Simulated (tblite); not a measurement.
Species: C₆H₁₀FNSi.
Numbering: `[H]/[N:7]=[CH:6]\[C@@H:5]1[SiH2:4]/[C:3](=[CH:2]\[CH3:1])[C@H:8]1[F:9]` (hydrogens: H10, H11, H12 on C1; H13 on C2; H14, H15 on Si4; H16 on C5; H17 on C6; H18 on N7; H19 on C8)

Computed with GFN2-xTB (tblite), gas phase: L-BFGS steps from a force-field or distance-geometry start until the largest atomic force falls under 0.01 eV/Å.

At the end of the run (lengths in Å): C5–C6 1.476, Si4–C5 1.945, C3–Si4 1.885, C5–C8 1.537, C3–C8 1.513, C6=N7 1.258, C2=C3 1.325, C3–C8–C5 99.4°, C5–C6–N7 128.5°, Si4–C5–C6 116.4°, C5–C8–F9 113.0°, C1–C2–C3–Si4 -7°, C2–C3–Si4–C5 -164°, C3–Si4–C5–C6 -129°, H19–C8–C3–C2 -78°, H14–Si4–C3–C2 87°.

**Question.** These geometries were met on the way; a selection of coordinates is given. Order them by energy above the end point, lowest first.
A. C5–C6 1.478, Si4–C5 1.947, C3–Si4 1.889, C5–C8 1.538, C3–C8 1.513, C6=N7 1.258, C2=C3 1.325, C3–C8–C5 99.0°, C5–C6–N7 128.9°, Si4–C5–C6 110.9°, C5–C8–F9 110.2°, C1–C2–C3–Si4 9°, C2–C3–Si4–C5 158°, C3–Si4–C5–C6 -104°, H19–C8–C3–C2 -33°, H14–Si4–C3–C2 49°
B. C5–C6 1.476, Si4–C5 1.948, C3–Si4 1.885, C5–C8 1.537, C3–C8 1.510, C6=N7 1.257, C2=C3 1.325, C3–C8–C5 98.5°, C5–C6–N7 128.3°, Si4–C5–C6 112.4°, C5–C8–F9 109.0°, C1–C2–C3–Si4 6°, C2–C3–Si4–C5 154°, C3–Si4–C5–C6 -99°, H19–C8–C3–C2 -27°, H14–Si4–C3–C2 41°
C. C5–C6 1.502, Si4–C5 1.939, C3–Si4 1.891, C5–C8 1.557, C3–C8 1.524, C6=N7 1.261, C2=C3 1.325, C3–C8–C5 96.3°, C5–C6–N7 124.4°, Si4–C5–C6 112.5°, C5–C8–F9 112.1°, C1–C2–C3–Si4 3°, C2–C3–Si4–C5 154°, C3–Si4–C5–C6 -98°, H19–C8–C3–C2 -30°, H14–Si4–C3–C2 44°
D. C5–C6 1.476, Si4–C5 1.940, C3–Si4 1.871, C5–C8 1.540, C3–C8 1.518, C6=N7 1.254, C2=C3 1.329, C3–C8–C5 97.5°, C5–C6–N7 126.6°, Si4–C5–C6 113.4°, C5–C8–F9 109.9°, C1–C2–C3–Si4 7°, C2–C3–Si4–C5 151°, C3–Si4–C5–C6 -99°, H19–C8–C3–C2 -23°, H14–Si4–C3–C2 41°
E. C5–C6 1.549, Si4–C5 1.875, C3–Si4 1.842, C5–C8 1.578, C3–C8 1.554, C6=N7 1.297, C2=C3 1.361, C3–C8–C5 91.8°, C5–C6–N7 122.5°, Si4–C5–C6 112.4°, C5–C8–F9 114.0°, C1–C2–C3–Si4 1°, C2–C3–Si4–C5 157°, C3–Si4–C5–C6 -96°, H19–C8–C3–C2 -39°, H14–Si4–C3–C2 45°

**Answer.** A (0.065 eV), B (0.108 eV), D (0.175 eV), C (0.305 eV), E (0.665 eV).

```json
{"step": "48", "E above end (eV)": "0.065", "rms distance from the end, all atoms (Å)": "0.723", "largest force (eV/Å)": "0.089", "rms shift of all bonds from the end (Å)": "0.002"}
{"step": "13", "E above end (eV)": "0.108", "rms distance from the end, all atoms (Å)": "0.863", "largest force (eV/Å)": "0.122", "rms shift of all bonds from the end (Å)": "0.002"}
{"step": "5", "E above end (eV)": "0.175", "rms distance from the end, all atoms (Å)": "0.872", "largest force (eV/Å)": "0.537", "rms shift of all bonds from the end (Å)": "0.005"}
{"step": "2", "E above end (eV)": "0.305", "rms distance from the end, all atoms (Å)": "0.879", "largest force (eV/Å)": "0.980", "rms shift of all bonds from the end (Å)": "0.013"}
{"step": "0", "E above end (eV)": "0.665", "rms distance from the end, all atoms (Å)": "0.882", "largest force (eV/Å)": "2.768", "rms shift of all bonds from the end (Å)": "0.034"}
```

Rows stand in the order of the answer.

The GFN2-xTB geometry optimisation behind this (19 atoms in its input) needed 1.5 s of wall time on one thread of Arm Neoverse V1, with a peak memory of 0.18 GiB. The host was shared, so the time is rough.
